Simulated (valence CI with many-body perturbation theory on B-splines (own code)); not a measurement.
Forbidden lines of Cm89+

Method: configuration interaction combined with many-body perturbation theory (CI+MBPT): five valence electrons over a frozen Dirac-Fock core [He], radial functions for each j: 11 s, 11 p, 10 d, 8 f, 5 g, 2 h, with the one-electron correlation potential Σ1, the two-electron term Σ2, the three-electron term Σ3, Breit, model QED; selected CI, second order for the rest, scaled by the run's own slope (own B-spline code, finite nucleus).

The last digits are not significant, and no measured levels were compared; by estimate large intervals hold to a few tenths of a per cent, small ones and those within an open d or f shell to about a per cent. Among the levels kept, up to 7600 cm⁻¹ of a level comes from second order outside the variational space, and about a tenth of that is noise between levels of different J, which matters for small intervals.

Lines 1 to 50 of 120 in falling wavelength, among levels below 26693 eV, chosen from the decays that carry over 1 % of a level's rate. Wavelengths and rates use the calculated energies. Electric multipoles are in the length gauge, E1 and E2 with the static RPA response of the core. S is in atomic units (e²a₀⁴ for E2 and M2, e²a₀⁶ for E3), for M1 in squared Bohr magnetons. Weak lines are less certain than strong ones. Lines between different terms over intervals too small for the method are left out, as are lines whose strength nearly cancels.

Levels are named by their leading jj configuration (3d3/2^4 stands for four electrons in 3d with j = 3/2), which in mixed levels can hold well under half, so a name can repeat and another be missing. Letters in brackets count levels of one name in rising energy.

```tsv
λ vac (Å)	Upper	Lower	Type	A (s⁻¹)	S (a.u.)
3.161	(2s^2 2p1/2^2 6h9/2) J=9/2	(2s^2 2p1/2^2 4f5/2) J=5/2	E2	1.49e+12	4.21e-03
2.539	(2s^2 2p1/2 2p3/2^2) J=3/2	(2s^2 2p1/2^2 2p3/2) J=3/2	M1	9.89e+11	2.40e+00
2.533	(2s^2 2p1/2 2p3/2 3d5/2) J=7/2 [a]	(2s^2 2p1/2^2 3d5/2) J=5/2	M1	4.38e+11	2.11e+00
2.529	(2s^2 2p1/2 2p3/2 3p3/2) J=5/2 [a]	(2s^2 2p1/2^2 3p3/2) J=3/2	M1	6.28e+11	2.26e+00
2.529	(2s^2 2p1/2 2p3/2^2) J=5/2	(2s^2 2p1/2^2 2p3/2) J=3/2	M1	1.63e+11	5.87e-01
2.529	(2s^2 2p1/2 2p3/2^2) J=5/2	(2s^2 2p1/2^2 2p3/2) J=3/2	E2	1.97e+10	1.09e-05
2.528	(2s^2 2p3/2^3) J=3/2	(2s^2 2p1/2 2p3/2^2) J=1/2	M1	2.48e+11	5.95e-01
2.527	(2s^2 2p1/2 2p3/2 3p3/2) J=1/2 [a]	(2s^2 2p1/2^2 3p3/2) J=3/2	M1	4.81e+11	5.76e-01
2.524	(2s^2 2p1/2 2p3/2 3p1/2) J=1/2	(2s^2 2p1/2^2 3p1/2) J=1/2	M1	6.70e+11	7.99e-01
2.521	(2s^2 2p1/2 2p3/2 3p1/2) J=3/2 [a]	(2s^2 2p1/2^2 3p1/2) J=1/2	M1	4.75e+11	1.13e+00
2.512	(2s^2 2p3/2^2 3p1/2) J=3/2	(2s^2 2p1/2 2p3/2 3p1/2) J=3/2 [b]	M1	5.31e+11	1.25e+00
2.505	(2s^2 2p1/2 2p3/2 3p3/2) J=3/2 [b]	(2s^2 2p1/2^2 3p3/2) J=3/2	M1	3.79e+11	8.83e-01
2.486	(2s^2 2p1/2 2p3/2^2) J=1/2	(2s^2 2p1/2^2 2p3/2) J=3/2	M1	5.15e+11	5.87e-01
2.486	(2s^2 2p1/2 2p3/2^2) J=1/2	(2s^2 2p1/2^2 2p3/2) J=3/2	E2	1.53e+10	2.60e-06
2.486	(2s^2 2p3/2^3) J=3/2	(2s^2 2p1/2 2p3/2^2) J=5/2	M1	2.61e+11	5.94e-01
2.486	(2s^2 2p3/2^3) J=3/2	(2s^2 2p1/2 2p3/2^2) J=5/2	E2	3.23e+10	1.10e-05
2.484	(2s^2 2p3/2^2 3p3/2) J=1/2	(2s^2 2p1/2 2p3/2 3p3/2) J=1/2 [a]	M1	6.83e+11	7.76e-01
2.478	(2s^2 2p1/2 2p3/2 3p1/2) J=3/2 [b]	(2s^2 2p1/2^2 3p1/2) J=1/2	M1	1.98e+11	4.47e-01
2.476	(2s^2 2p3/2^3) J=3/2	(2s^2 2p1/2 2p3/2^2) J=3/2	M1	1.03e+12	2.32e+00
2.474	(2s^2 2p3/2^2 3p1/2) J=5/2	(2s^2 2p1/2 2p3/2 3p1/2) J=5/2	M1	4.85e+11	1.63e+00
2.469	(2s^2 2p3/2^2 3p1/2) J=5/2	(2s^2 2p1/2 2p3/2 3p1/2) J=3/2 [a]	M1	4.95e+11	1.66e+00
2.467	(2s^2 2p3/2^2 3p1/2) J=3/2	(2s^2 2p1/2 2p3/2 3p1/2) J=1/2	M1	4.28e+11	9.53e-01
2.465	(2s^2 2p3/2^2 3p1/2) J=1/2	(2s^2 2p1/2 2p3/2 3p1/2) J=3/2 [b]	M1	2.06e+11	2.28e-01
2.424	(2s^2 2p3/2^2 3p1/2) J=1/2	(2s^2 2p1/2 2p3/2 3p1/2) J=3/2 [a]	M1	5.09e+11	5.38e-01
2.422	(2s^2 2p3/2^2 3p1/2) J=1/2	(2s^2 2p1/2 2p3/2 3p1/2) J=1/2	M1	3.59e+11	3.78e-01
1.546	(2s^2 2p1/2^2 5g9/2) J=9/2	(2s^2 2p1/2^2 3d5/2) J=5/2	E2	5.91e+12	4.66e-04
1.486	(2s^2 2p1/2^2 5g7/2) J=7/2	(2s^2 2p1/2^2 3d3/2) J=3/2	E2	5.53e+12	2.86e-04
1.323	(2s^2 2p1/2^2 6g9/2) J=9/2	(2s^2 2p1/2^2 3d5/2) J=5/2	E2	4.34e+12	1.57e-04
1.278	(2s^2 2p1/2^2 6g7/2) J=7/2	(2s^2 2p1/2^2 3d3/2) J=3/2	E2	4.10e+12	9.98e-05
0.8438	(2s^2 2p1/2 2p3/2 3p1/2) J=1/2	(2s^2 2p1/2 2p3/2^2) J=1/2	M1	3.07e+11	1.37e-02
0.8435	(2s^2 2p1/2 2p3/2 3p1/2) J=3/2 [a]	(2s^2 2p1/2 2p3/2^2) J=1/2	E2	1.16e+12	1.77e-06
0.8435	(2s^2 2p1/2 2p3/2 3p1/2) J=3/2 [a]	(2s^2 2p1/2 2p3/2^2) J=1/2	M1	1.66e+11	1.48e-02
0.8429	(2s^2 2p1/2 2p3/2 3p1/2) J=5/2	(2s^2 2p1/2 2p3/2^2) J=1/2	E2	2.51e+12	5.73e-06
0.8396	(2s^2 2p1/2^2 3p1/2) J=1/2	(2s^2 2p1/2^2 2p3/2) J=3/2	E2	1.29e+13	9.60e-06
0.8396	(2s^2 2p1/2^2 3p1/2) J=1/2	(2s^2 2p1/2^2 2p3/2) J=3/2	M1	9.28e+11	4.07e-02
0.8390	(2s^2 2p1/2 2p3/2 3p1/2) J=1/2	(2s^2 2p1/2 2p3/2^2) J=5/2	E2	2.62e+12	1.94e-06
0.8387	(2s^2 2p1/2 2p3/2 3p1/2) J=3/2 [a]	(2s^2 2p1/2 2p3/2^2) J=5/2	M1	5.84e+11	5.11e-02
0.8387	(2s^2 2p1/2 2p3/2 3p1/2) J=3/2 [a]	(2s^2 2p1/2 2p3/2^2) J=5/2	E2	1.99e+11	2.94e-07
0.8386	(2s^2 2p1/2 2p3/2 3p1/2) J=3/2 [b]	(2s^2 2p1/2 2p3/2^2) J=1/2	E2	1.35e+12	1.99e-06
0.8381	(2s^2 2p1/2 2p3/2 3p1/2) J=5/2	(2s^2 2p1/2 2p3/2^2) J=5/2	E2	7.27e+12	1.61e-05
0.8381	(2s^2 2p1/2 2p3/2 3p1/2) J=5/2	(2s^2 2p1/2 2p3/2^2) J=5/2	M1	4.41e+11	5.78e-02
0.8378	(2s^2 2p1/2 2p3/2 3p1/2) J=1/2	(2s^2 2p1/2 2p3/2^2) J=3/2	E2	3.93e+12	2.90e-06
0.8378	(2s^2 2p1/2 2p3/2 3p1/2) J=1/2	(2s^2 2p1/2 2p3/2^2) J=3/2	M1	7.89e+11	3.44e-02
0.8376	(2s^2 2p1/2 2p3/2 3p1/2) J=3/2 [a]	(2s^2 2p1/2 2p3/2^2) J=3/2	E2	7.54e+12	1.11e-05
0.8370	(2s^2 2p1/2 2p3/2 3p1/2) J=5/2	(2s^2 2p1/2 2p3/2^2) J=3/2	E2	1.82e+12	4.01e-06
0.8368	(2s^2 2p3/2^2 3p1/2) J=5/2	(2s^2 2p3/2^3) J=3/2	E2	9.00e+12	1.98e-05
0.8368	(2s^2 2p3/2^2 3p1/2) J=3/2	(2s^2 2p3/2^3) J=3/2	E2	2.59e+12	3.80e-06
0.8368	(2s^2 2p3/2^2 3p1/2) J=3/2	(2s^2 2p3/2^3) J=3/2	M1	9.31e+11	8.09e-02
0.8338	(2s^2 2p1/2 2p3/2 3p1/2) J=3/2 [b]	(2s^2 2p1/2 2p3/2^2) J=5/2	E2	7.10e+12	1.02e-05
0.8327	(2s^2 2p1/2 2p3/2 3p1/2) J=3/2 [b]	(2s^2 2p1/2 2p3/2^2) J=3/2	E2	8.00e+11	1.14e-06
```

The run behind this took 2.6 min of wall time on one thread of Arm Neoverse V1. The host was shared with other jobs, which can slow a run.
